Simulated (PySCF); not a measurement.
**Identify the compound**

Molecular formula: C4H13O2PSi. Simulated spectra:

$^{1}$H NMR (500 MHz, computed): δ 5.80 (m, 1H), 4.24 (m, 1H), 3.71 (s, 3H), 1.27 (d, 3H), 1.19 (d, 3H), 0.84 (m, 2H).

$^{13}$C{$^{1}$H} NMR (computed): δ 68.7 (CH), 51.8 (CH3), 27.6 (CH3), 26.8 (CH3).

No relativistic terms, averaged over atoms made equivalent by symmetry, fast rotation or ring inversion, a single conformation, gas phase. NMR shieldings at PBE0/pcSseg-1/GIAO; structure optimised with GFN2-xTB; PySCF 2.14.0 with density-fitted response routines.

δ = σ(ref) − σ, references computed at the same level: $^{1}$H (31.72 ppm), $^{13}$C (186.93 ppm) vs TMS.

Task: What is the structure?

Result: 
4 carbon signals for 4 carbons: no two carbons are equivalent. Carbon types of the structure: 1 × CH, 3 × CH3, leaving 3 H on heteroatoms. δC 68.7: sp3 CH bonded to O; pulled downfield by the heteroatom. δC 51.8: methyl carbon bonded to O; deshielded by the electronegative neighbour. δC 27.6, 26.8: methyl carbon; aliphatic region, no heteroatom directly attached. δH 5.80: hydrogen on a silicon bonded to 2 O, P. δH 4.24: hydrogen on an sp3 CH bonded to O; its carbon carries O, hence the downfield position. δH 3.71: hydrogen on a methyl carbon bonded to O; its carbon carries O, hence the downfield position. δH 0.84: hydrogen on a phosphorus bonded to Si.

These data were computed for `InChI=1S/C4H13O2PSi/c1-4(2)6-8(7)5-3/h4,8H,7H2,1-3H3/t8-/m0/s1`.

The data come from this structure; uniqueness wasn't tested.

Splittings by $^{31}$P in the carbon and heteronuclear signals aren't shown, as no couplings were computed. Shifts are as computed. Against solution values, carbons near 30 ppm lie about +3 ppm off and those near 130 ppm about +5 ppm. Of 1211 compounds with measured shifts, 218 miss one by over three times the rms of a fit or turn the order of signals round; such compounds aren't used in these exercises. Multiplicities follow the n + 1 count of equivalent neighbours, as no J values were calculated; m marks all less simple cases, F and P coupling included.

The PBE0/pcSseg-1 NMR shielding run behind this (21 atoms in its input) took 2.3 min of wall time on one thread of Intel Xeon at 2.5 GHz, with a peak memory of 0.96 GiB. The host was shared with other jobs.
